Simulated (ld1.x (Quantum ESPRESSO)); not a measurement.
# ytterbium (Yb) ultrasoft: all-electron and pseudo phase curves

ytterbium (Yb), ultrasoft, made with ld1.x (Quantum ESPRESSO) 7.5 (PBE, scalar-relativistic). Core [Xe], reference 4f14 5d0 6s0 6p0 (charge +2). Waves: 6s (bound, empty): rcut 2.40, rcutus 2.85 bohr; 6s channel at 0.6 Ry: rcut 2.40, rcutus 2.85 bohr; 6p (bound, empty): rcut 3.60, rcutus 3.95 bohr; 6p channel at 0.05 Ry: rcut 3.60, rcutus 3.95 bohr; 5d (bound, empty): rcut 2.35, rcutus 2.85 bohr; 5d channel at 0.05 Ry: rcut 2.35, rcutus 2.85 bohr; 4f (bound): rcut 0.70, rcutus 0.95 bohr; 4f channel at -0.95 Ry: rcut 0.70, rcutus 0.95 bohr. Local part: all-electron potential smoothed inside 0.75 bohr (lloc = -1). Core correction: Bessel-smoothed model core inside 0.50 bohr. Augmentation charge: built from norm-conserving waves at rcut, not smoothed further.

The phase is arctan(r·u′/u) with u = r·R(r), unwrapped; energies in Ry, scanned from -3 to 5 Ry. A pole is an energy at which the radial function vanishes at the test radius. The pseudo phase is shifted by a multiple of π to meet the all-electron one at the reference energy, and phase errors are pseudo minus all-electron; the curves can meet again beyond the range given. Levels narrower than the energy grid can be missing from the lists of poles.

Question: For each channel, where are the poles, and over which energies does the pseudopotential scatter like the atom?

Answer:

```
channel  radius (bohr)  reference energy (Ry)  poles, all-electron       poles, pseudo  unbroken range about the reference energy with phases within 0.05 rad  phase error 1 Ry above the reference energy (rad)
      s           4.30                  -1.12          -0.79, 2.20         -0.79, 2.25                                                              below 3.7                                             -0.001
      p           4.30                  -0.77          -0.12, 3.11         -0.11, 2.10                                                              below 0.7                                             -0.003
      d           4.30                  -0.98    -0.88, 1.20, 4.72  -0.88, -0.55, 1.54                                                             below -0.6                                             -2.819
      f           4.30                  -1.30    -1.29, 0.74, 3.32   -1.29, 0.74, 3.31                                                              below 4.9                                             -0.000
```

Note: ghost states, extra bound levels that the all-electron valence spectrum of the same l lacks: s at -733.4 eV, s at -306.1 eV (p, d not tested). A true bound ghost makes a file unfit for plane-wave use. Its overlap operator is not positive definite in a basis up to 400 Ry (lowest eigenvalue p -0.25, d -0.13), so the file is unfit for use: the generalised eigenproblem breaks down once the basis is large enough, and its test numbers describe a broken file.

Phases in the p channel:

```
E (Ry)  all-electron  pseudo
 -3.00         1.413   1.408
 -2.76         1.397   1.397
 -2.52         1.382   1.383
 -2.28         1.363   1.365
 -2.04         1.339   1.341
 -1.80         1.305   1.307
 -1.56         1.249   1.252
 -1.32         1.144   1.147
 -1.08         0.862   0.866
 -0.84        -0.301  -0.301
 -0.60        -1.235  -1.234
 -0.36        -1.467  -1.465
 -0.12        -1.569  -1.568
  0.12        -1.637  -1.638
  0.36        -1.698  -1.706
  0.60        -1.770  -1.800
  0.84        -1.884  -2.022
  1.08        -2.146  -3.226
  1.32        -3.098  -4.360
  1.56        -4.144  -4.567
  1.80        -4.431  -4.651
  2.04        -4.545  -4.702
  2.28        -4.607  -4.742
  2.52        -4.647  -4.778
  2.76        -4.678  -4.818
  3.00        -4.702  -4.869
  3.24        -4.724  -4.949
  3.48        -4.745  -5.115
  3.72        -4.766  -5.666
  3.96        -4.791  -7.022
  4.20        -4.821  -7.489
  4.44        -4.863  -7.637
  4.68        -4.931  -7.708
  4.92        -5.071  -7.751
```

The calculation behind this took 3.3 s on one thread (processor not recorded).
